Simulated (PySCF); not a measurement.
**Two-component Hartree-Fock for Rf²⁺ (rutherfordium, charge +2)**

Start: [Rn] 5f14 7s2. Calculated with PySCF 2.14 in dyall-v2z with one added diffuse shell each of s, p, d, f type (27s24p17d13f, 275 functions): generalised Hartree-Fock with the X2C-1e Hamiltonian and a Gaussian nucleus; spin-orbit coupling (SO) screened by Boettger's factors.

```tsv
spinor shell	electrons	ε, screened SO (eV)	weight of nominal j (screened SO)	rms radius, screened SO (bohr)
1s1/2	2	-157785.0	1.000	0.0125
2s1/2	2	-31190.9	1.000	0.0508
2p1/2	2	-30196.7	1.000	0.0420
2p3/2	4	-23020.0	1.000	0.0532
3s1/2	2	-8285.5	1.000	0.130
3p1/2	2	-7827.8	1.000	0.123
3p3/2	4	-6106.1	1.000	0.145
3d3/2	4	-5412.3	1.000	0.125
3d5/2	6	-5089.6	1.000	0.131
4s1/2	2	-2323.5	1.000	0.278
4p1/2	2	-2107.4	1.000	0.276
4p3/2	4	-1626.3	1.000	0.316
4d3/2	4	-1291.2	1.000	0.311
4d5/2	6	-1205.8	1.000	0.322
4f5/2	6	-762.17	1.000	0.304
4f7/2	8	-738.27	1.000	0.308
5s1/2	2	-583.82	1.000	0.561
5p1/2	2	-490.47	1.000	0.577
5p3/2	4	-362.92	1.000	0.662
5d3/2	4	-225.57	1.000	0.722
5d5/2	6	-205.90	1.000	0.751
6s1/2	2	-109.81	1.000	1.22
6p1/2	2	-77.662	1.000	1.33
6p3/2	4	-54.604	1.000	1.61
5f5/2	6	-48.296	1.000	0.994
5f7/2	8	-44.937	1.000	1.03
7s1/2	2	-22.354	1.000	3.10
```

```json
{"quantity": "E (hartree)", "screened SO": "-38663.84675"}
{"quantity": "M_J", "screened SO": "0"}
{"quantity": "⟨J²⟩", "screened SO": "0.000"}
{"quantity": "⟨L²⟩", "screened SO": "0.779"}
{"quantity": "⟨S²⟩", "screened SO": "0.779"}
```

Breit and QED terms are absent; they matter most for the inner s and p1/2 levels.

Densities and radii are taken from the X2C orbitals without a picture-change correction, which distorts them close to the nucleus.

The PySCF run behind this needed 49 s (wall time) on 8 threads of Intel Xeon Platinum 8259CL. The host was shared with other jobs. Work shared with other runs, such as the integrals, isn't counted.
